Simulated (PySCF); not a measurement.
Species: C₆H₈OS₂Si.
Geometry (GFN2-xTB, Å), atoms numbered from 1 in this order:
```
atom  x, y, z in Å
O1     0.996    1.860   -0.223
C2     0.191    0.970   -0.129
C3    -1.282    0.837   -0.452
C4    -1.844   -0.011    0.695
S5    -3.621   -0.357    0.457
C6    -0.949   -1.122    0.176
C7    -0.818   -0.464   -1.157
C8     0.381   -0.481   -0.153
S9     1.937   -1.295   -0.213
Si10   3.274    0.425   -0.387
H11   -1.838    1.656   -0.888
H12   -1.687    0.354    1.712
H13   -3.688   -1.316    1.377
H14   -1.008   -2.174    0.399
H15   -0.828   -0.791   -2.175
H16    4.513   -0.342   -0.498
H17    3.005    1.099   -1.644
H18    3.257    1.158    0.864
```

Probes without a nucleus sit at each ring's centroid and 1 Å off its mean plane on both sides; NICS is minus the shielding there, NICSzz its component along the normal. Level: GIAO PBE0/pcSseg-1 (PySCF, non-relativistic, gas phase) on the GFN2-xTB geometry, one conformer.

Ring bond lengths (Å), with Mayer bond orders in brackets: C2–C3 1.513 (0.92), C3–C7 1.551 (0.87), C7–C8 1.563 (0.71), C8–C2 1.464 (0.92); C3–C4 1.534 (0.92), C4–C6 1.518 (0.88), C6–C7 1.492 (0.87), C7–C3 1.551 (0.87); C6–C7 1.492 (0.87), C7–C8 1.563 (0.71), C8–C6 1.513 (0.89).

Task: What do the NICS probes read (ppm)?

Result: 
| ring | type | NICS(0) | NICS(1), two faces | NICS(1)zz, two faces | rms pucker (Å) | centre to ring atoms, mean (Å) |
| --- | --- | --- | --- | --- | --- | --- |
| C2–C3–C7–C8 | 4-membered carbocycle; formal bonds all single | -14.2 | -11.5 / -5.2 | -10.7 / -8.3 | 0.18 | 1.06 |
| C3–C4–C6–C7 | 4-membered carbocycle; formal bonds all single | -7.7 | -12.0 / -0.7 | -5.2 / 2.3 | 0.13 | 1.07 |
| C6–C7–C8 | 3-membered carbocycle; formal bonds all single | -39.5 | -9.1 / -9.2 | -22.1 / -27.1 | 0.00 | 0.88 |

Task: What do they say, and how far can they be read as aromaticity?

Result: 
- C2–C3–C7–C8: mean NICS(1)zz -9.5 ppm, shielded. C3, C7, C8 have four or more neighbours, so the value isn't read as a sign of a π ring current. NICS(0) lies 6 ppm below the mean NICS(1).
- C3–C4–C6–C7: mean NICS(1)zz -1.4 ppm, near zero. C3, C4, C6, C7 have four or more neighbours; no verdict on aromaticity is drawn. The two faces differ by 7.5 ppm, so no symmetry operation interchanges them.
- C6–C7–C8: mean NICS(1)zz -24.6 ppm, shielded. C6, C7, C8 have four or more neighbours, and the NICS criterion for π rings isn't applied. The two faces differ by 5.0 ppm, so no symmetry operation interchanges them. NICS(0) lies 30 ppm below the mean NICS(1).

The PBE0/pcSseg-1 NMR shielding run behind this (18 atoms in its input) took 59 s (wall time) on one thread of Arm Neoverse V2, with a peak memory of 1 GiB. The host was shared with other jobs, which can slow a run.
